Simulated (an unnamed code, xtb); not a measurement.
Final energies of SiHCl3 (drawn as Cl[SiH](Cl)Cl), multiplicity 1 in kcal/mol relative to the start "every atom displaced at random, sigma 0.10 A", each level at its own relaxed geometry (xtb for GFN2-xTB, else the unnamed code in def2-TZVP; correlated levels with the program's default frozen cores; the unnamed code runs restricted). A star marks a level that ends at another structure (bonds, symmetry or shape) than MP2. A few starts can't show that the lowest structure is among them.

MP2 started from a stationary point reached with PBE0/def2-TZVP, and so inherits that basin.

The structure taken as zero, at frozen-core MP2/def2-TZVP:

```xyz
5

Si     0.0046    -0.0109     0.1115
Cl    -1.1947    -1.4561    -0.6575
Cl    -0.7468     1.8151    -0.3567
Cl     1.8716    -0.1954    -0.6621
H      0.0652    -0.1528     1.5647
```
Charge 0, spin multiplicity 1.

Some of these ends are very flat (a mode under 20 cm⁻¹), so their symmetry is not resolved and earns no star.

```tsv
start	ends at MP2 as	GFN2-xTB	PBE	PBE0	MP2
positions of Si1 and Cl4 exchanged	complex of Cl2Si + ClH (closest contact Cl···H 3.1 Å), Cl.Cl[Si]Cl (C1)	54.7*	50.8*	55.1	59.0
every atom displaced at random, sigma 0.10 A	same bonds (C3v)	0.0	0.0	0.0	0.0
```

* positions of Si1 and Cl4 exchanged, GFN2-xTB: complex of Cl2Si + ClH (closest contact Cl···H 2.2 Å), Cl.Cl[Si]Cl (C1); against MP2: Cl–Si 2.04/2.08 against 2.08/2.09 Å.
* positions of Si1 and Cl4 exchanged, PBE: complex of Cl2Si + ClH (closest contact Cl···H 2.5 Å), Cl.Cl[Si]Cl (Cs); against MP2: another conformation or arrangement.

positions of Si1 and Cl4 exchanged at MP2: Distances between the pieces and their soft modes are only loosely converged.
